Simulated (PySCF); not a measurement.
Species: C₃H₁₀Si₂.
Structure used (PBE0-D3(BJ)/def2-SVP), in Å, numbered top down from 1:
```
atom  x, y, z in Å
C1     2.034   -0.692   -0.232
Si2    0.690    0.337    0.578
C3    -0.758   -0.699    1.264
Si4   -1.873    0.124   -0.042
C5    -0.451    1.224   -0.668
H6     2.578   -1.290    0.517
H7     2.762   -0.051   -0.753
H8     1.598   -1.384   -0.969
H9     1.286    1.263    1.595
H10   -0.641   -1.790    1.172
H11   -1.038   -0.472    2.304
H12   -3.029    0.883    0.531
H13   -2.392   -0.830   -1.073
H14   -0.181    1.093   -1.727
H15   -0.594    2.299   -0.482
```

The closed-shell ground state was solved at several levels (PySCF, density fitting, gas phase, non-relativistic).

```csv
level,basis functions,HOMO (eV),LUMO (eV),gap (eV),dipole (D)
KT2/pcSseg-2,334,-6.35,-0.72,5.63,0.77
CAM-B3LYP/def2-SVPD,188,-8.77,1.17,9.94,0.72
```

(1) What might PBE0/pcSseg-1 (149 basis functions) give for the same quantities?

(2) Over all these levels, which gives the widest orbital gap and which the narrowest?

(3) How far do the dipole and the HOMO energy spread over the levels?

## Answers

(1) HOMO -7.50 eV, LUMO 0.51 eV, gap 8.01 eV, dipole 0.72 D.

(2) CAM-B3LYP/def2-SVPD (range-separated hybrid) has the widest, 9.94 eV, and KT2/pcSseg-2 (GGA) the narrowest, 5.63 eV. Functional and basis both differ between the two, so the spread mixes both effects.

(3) The dipole runs from 0.72 to 0.77 D (mean 0.74 D) and the HOMO from -8.77 to -6.35 eV.

Wall time of the runs with 15 atoms in the input: PBE0/pcSseg-1 NMR shielding, 15 s; KT2/pcSseg-2 NMR shielding, 71 s; TDDFT CAM-B3LYP/def2-SVPD, 79 s. They ran on one thread of Arm Neoverse V1. Each time covers all that its run computed. The hosts were shared, so the times are rough.
